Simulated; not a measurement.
The numbers below are computed, except where a source is named.
Neutral einsteinium inside a hard spherical wall (all orbitals vanish at R), configuration held at [Rn] 5f11 7s2 and not refilled when levels cross. Code: a radial shooting solver on a logarithmic mesh with Libxc functionals. Model: scalar-relativistic Kohn-Sham, LDA (Slater exchange, Perdew-Wang correlation), spin-polarised, spherical densities, finite nucleus; open shells are filled with parallel spins first (spin-orbit coupling, left out, can overturn this in heavy ions); Fermi nuclear charge, rms radius 5.85 fm (estimated from 0.836 A^(1/3) + 0.57 fm). Eigenvalues in eV for spin up, with the zero of energy where the potential of the charges vanishes at infinity; a dash marks a level that is unbound or too diffuse for the functional's potential to be trusted. A positive occupied level is held by the wall or, in an anion where self-interaction has pushed it up, behind a barrier. The pressure on the wall is -dE/dV.

| R (bohr) | E (hartree) | kinetic (hartree) | e(6s) | e(6p) | e(5f) | e(7s) | e(7p, empty) | e(6d, empty) | pressure (GPa) |
|---|---|---|---|---|---|---|---|---|---|
| free | -33778.3352 | 41032.011 | -58.880 | -25.250 | -5.438 | -4.269 | -0.930 | -0.919 | 0 |
| 20 | -33778.3352 | 41032.011 | -58.880 | -25.250 | -5.438 | -4.269 | -0.929 | -0.919 | < 0.0001 |
| 12 | -33778.3350 | 41032.013 | -58.862 | -25.232 | -5.420 | -4.255 | -0.815 | -0.888 | 0.00314 |
| 8 | -33778.3236 | 41032.106 | -58.404 | -24.782 | -4.969 | -3.826 | 0.357 | -0.357 | 0.422 |
| 2.5 | -33769.6827 | 41068.333 | -26.966 | 8.601 | 29.826 | 82.847 | 121.02 | 49.063 | 6340 |
| 2 | -33753.2453 | 41129.218 | 6.974 | 51.751 | 64.681 | 194.66 | 254.90 | 109.58 | 34000 |
| 1.5 | -33686.5952 | 41358.296 | 124.40 | 202.56 | 158.13 | 529.27 | 634.31 | 300.76 | 279000 |

Run times: 7 timed runs behind this took 0.37 to 0.5 s of wall time each (median 0.46 s), on one thread (processor not recorded).
